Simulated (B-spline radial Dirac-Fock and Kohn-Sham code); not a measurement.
**Magnetic form factor of the 4d shell of Sg⁶⁷⁺**

System: the Sg⁶⁷⁺ ion, [Kr] 4d3 (predicted ground configuration).

Input of the calculation (task.json; shells as n, l, electrons):

```json
{"items": [{
  "Z": 106,
  "q": 67,
  "cfg": [[1, 0, 2], [2, 0, 2], [2, 1, 6], [3, 0, 2], [3, 1, 6], [3, 2, 10], [4, 0, 2], [4, 1, 6], [4, 2, 3]],
  "A": 269,
  "rrms": 5.9666,
  "do": ["scatter"],
  "s": [0.0, 0.09, 0.1, 0.12, 0.14, 0.17, 0.2, 0.23, 0.28, 0.33, 0.39, 0.46, 0.54, 0.64, 0.75, 0.89, 1.05, 1.24, 1.47, 1.74, 2.05, 2.42, 2.87],
  "pz": [0, 0.1, 0.2, 0.3, 0.4, 0.5, 0.6, 0.8, 1.0, 1.2, 1.4, 1.6, 1.8, 2.0, 2.5, 3.0, 4.0, 5.0, 7.0, 10.0, 15.0, 20.0, 30.0, 40.0, 60.0, 100.0],
  "hv_scatter": [2000, 8047.8, 10000, 17479.3, 20000, 30000, 50000, 500000]
}]}
```

Command: `python xray_run.py task.json out`

Model: Dirac-Fock densities. Program: an atomic code on a B-spline grid. ⟨j_K⟩ is the integral of the 4d radial density with the spherical Bessel function j_K(4πsr), s = sin θ/λ.

```csv
s (Å⁻¹),⟨j0⟩,⟨j2⟩,⟨j4⟩
0,1.0000,0.0000,0.0000
0.09,0.9957,0.0017,0.0000
0.1,0.9947,0.0021,0.0000
0.12,0.9923,0.0031,0.0000
0.14,0.9896,0.0042,0.0000
0.17,0.9847,0.0061,0.0000
0.2,0.9789,0.0084,0.0000
0.23,0.9721,0.0111,0.0000
0.28,0.9589,0.0163,0.0001
0.33,0.9434,0.0224,0.0002
0.39,0.9217,0.0308,0.0004
0.46,0.8926,0.0421,0.0007
0.54,0.8546,0.0564,0.0012
0.64,0.8012,0.0762,0.0024
0.75,0.7363,0.0995,0.0043
0.89,0.6474,0.1298,0.0080
1.05,0.5417,0.1630,0.0142
1.24,0.4181,0.1967,0.0246
1.47,0.2821,0.2247,0.0412
```

Radial moments of the shell: ⟨r²⟩ = 0.07236, ⟨r⁴⟩ = 0.007626, ⟨r⁶⟩ = 0.001044 in powers of bohr.
